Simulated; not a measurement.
All-electron atom: Ta in [Xe] 4f14 5d1 6s2 7s2 (not the ground configuration). Method: scalar-relativistic Kohn-Sham, PBE, spin-polarised, spherical densities, finite nucleus; open shells are filled with parallel spins first (spin-orbit coupling, left out, can overturn this in heavy ions); Fermi nuclear charge, rms radius 5.3507 fm; computed with a radial shooting solver on a logarithmic mesh with Libxc functionals.

Unscreened Slater integrals over Kohn-Sham orbitals (eV). They are taken over the spin-up orbitals. Empty in this configuration: 6p.

\begin{tabular}{lr}
integral & value \\ \hline
F0(7s,7s) & 3.4877 \\
F0(7s,6s) & 4.3302 \\
G0(7s,6s) & 0.20788 \\
F0(7s,5d) & 4.4840 \\
G2(7s,5d) & 0.22937 \\
F0(7s,4f) & 4.6742 \\
G3(7s,4f) & 0.055366 \\
F0(7s,6p) & 4.1925 \\
G1(7s,6p) & 0.54265 \\
F0(6s,6s) & 8.7574 \\
F0(6s,5d) & 10.065 \\
G2(6s,5d) & 2.8680 \\
F0(6s,4f) & 11.465 \\
G3(6s,4f) & 0.40489 \\
F0(6s,6p) & 7.5445 \\
G1(6s,6p) & 4.5630 \\
F0(5d,5d) & 13.155 \\
F2(5d,5d) & 6.8152 \\
F4(5d,5d) & 4.4840 \\
F0(5d,4f) & 17.007 \\
F2(5d,4f) & 3.9366 \\
F4(5d,4f) & 1.8593 \\
G1(5d,4f) & 1.6141 \\
G3(5d,4f) & 1.3659 \\
G5(5d,4f) & 1.0541 \\
F0(5d,6p) & 8.2425 \\
F2(5d,6p) & 2.9329 \\
G1(5d,6p) & 1.5645 \\
G3(5d,6p) & 1.2332 \\
F0(4f,4f) & 39.523 \\
F2(4f,4f) & 18.917 \\
F4(4f,4f) & 11.895 \\
F6(4f,4f) & 8.5656 \\
F0(4f,6p) & 9.0562 \\
F2(4f,6p) & 1.0253 \\
G2(4f,6p) & 0.26569 \\
G4(4f,6p) & 0.24104 \\
F0(6p,6p) & 6.7783 \\
F2(6p,6p) & 3.6409 \\
\end{tabular}

Derived for the open shells (J is the average intra-shell exchange parameter used in DFT+U). 5d: Racah B = F2/49 - 5 F4/441 = 0.08825 eV, C = 35 F4/441 = 0.3559 eV, C/B = 4.03, F4/F2 = 0.658, J = (F2 + F4)/14 = 0.8071 eV.

Cost: the calculation behind this took 0.45 s of wall time on one thread (processor not recorded).
